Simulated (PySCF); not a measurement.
Geometry:
| atom | x (Å) | y (Å) | z (Å) |
| --- | --- | --- | --- |
| Hf1 | -0.239 | 0.578 | -1.521 |
| C2 | 0.227 | -0.466 | 0.678 |
| Si3 | 1.164 | -2.094 | 0.766 |
| C4 | 0.786 | 0.847 | 0.734 |
| C5 | -0.261 | 1.792 | 0.673 |
| C6 | -1.487 | 1.081 | 0.591 |
| C7 | -1.190 | -0.299 | 0.605 |
| H8 | 0.383 | -3.141 | 0.048 |
| H9 | 1.330 | -2.490 | 2.197 |
| H10 | 2.506 | -1.920 | 0.142 |
| H11 | 1.850 | 1.079 | 0.783 |
| H12 | -0.149 | 2.876 | 0.661 |
| H13 | -2.478 | 1.526 | 0.509 |
| H14 | -1.920 | -1.105 | 0.539 |
| Cl15 | 1.982 | 0.575 | -2.309 |
| Cl16 | -1.270 | 2.448 | -2.509 |
| Cl17 | -1.263 | -1.288 | -2.526 |

Geometry: PBE0-D3(BJ)/def2-SVP; GIAO shifts from PySCF, gas phase, scalar relativity only through the core potential, averaged over equivalent atoms.

At B3LYP/pcSseg-1 (def2-TZVP on Hf) (256 basis functions, 73 s wall time on 1 thread of an Arm Neoverse V2, shared host):
```tsv
atoms	δ (ppm)
C4/C7	130.7
C5/C6	124.2
C2	121.2
Si3	-74.9
H11/H14	6.90
H12/H13	6.66
H8/H9/H10	4.48
Cl15/Cl16/Cl17	390.8
```

Referencing at the same level of theory: $^{13}$C (σref 179.24) and $^{29}$Si (σref 337.86) and $^{1}$H (σref 31.38) vs TMS; $^{35}$Cl (σref 930.46) vs HCl.

Q: What do these become at PBE0/pcSseg-1 (def2-TZVP on Hf)?

A: 
| atoms | δ at PBE0/pcSseg-1 (def2-TZVP on Hf) | change |
| --- | --- | --- |
| C4/C7 | 129.9 | -0.8 |
| C5/C6 | 123.7 | -0.5 |
| C2 | 119.5 | -1.7 |
| Si3 | -73.2 | +1.7 |
| H11/H14 | 7.02 | +0.12 |
| H12/H13 | 6.78 | +0.12 |
| H8/H9/H10 | 4.58 | +0.10 |
| Cl15/Cl16/Cl17 | 379.2 | -11.6 |

References, each an isolated molecule treated in the same way: $^{13}$C (σref 184.41), $^{29}$Si (σref 351.99), $^{1}$H (σref 31.27) against TMS; $^{35}$Cl (σref 943.27) vs HCl.

The largest change is at Cl15/Cl16/Cl17 (chlorine bonded to Hf). Cost: 256 basis functions, 94 s wall time on 1 thread of an Arm Neoverse V2, shared host. The order of the carbon signals is the same at both levels.

Hf is described by an effective core potential, so it has no shielding of its own here; spin–orbit effects on the atoms bonded to it, which can be large, are absent, and the values of these neighbours are rough.
